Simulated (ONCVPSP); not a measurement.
# Plane-wave convergence, ONCV potential for aluminium

Al, optimised norm-conserving Vanderbilt (ONCV), made with ONCVPSP 4.0.1 (PBE, non-relativistic). Core [He], reference 2s2 2p6 3s1.75 3p1.25. Waves: 2s+3s: rc 1.00 bohr, ncon 4, nbas 8, qcut 14.4 1/bohr, 2 projectors; 2p+3p: rc 0.90 bohr, ncon 4, nbas 7, qcut 14.1 1/bohr, 2 projectors; d scattering state at 0.4 Ha: rc 0.80 bohr, ncon 4, nbas 8, qcut 12.5 1/bohr, local. Local part: the d channel. Core correction: Teter function, fcfact 2.5, rcfact 1.4.

Q: For each optimised wave give the share of its norm inside rc, the residual kinetic energy above qcut (Ha) and the cutoffs (Ha) for errors of 10, 1, 0.1 and 0.01 mHa per electron.

A:

| wave | norm inside rc | residual KE | 10 mHa | 1 mHa | 0.1 mHa | 0.01 mHa |
| --- | --- | --- | --- | --- | --- | --- |
| 2s | 0.905 | 1.9e-08 | 19.0 | 49.9 | 65.7 | 77.8 |
| 3s | 0.033 | 4.4e-09 | 13.1 | 24.0 | 57.9 | 73.0 |
| 2p | 0.844 | 7.2e-05 | 72.1 | 85.1 | 97.1 | 184.9 |
| 3p | 0.018 | 1.1e-05 | 49.4 | 70.2 | 85.9 | 100.2 |
| d projector 1 | 0.007 | 5.0e-06 | 10.7 | 29.0 | 51.0 | 71.1 |

The occupied waves need 85 Ha and 97 Ha for 1 and 0.1 mHa. Rows with under 1 % of the norm inside rc give no meaningful cutoff.

Timing: the ONCVPSP run behind this needed 4.3 s (wall time) on one thread (processor not recorded).
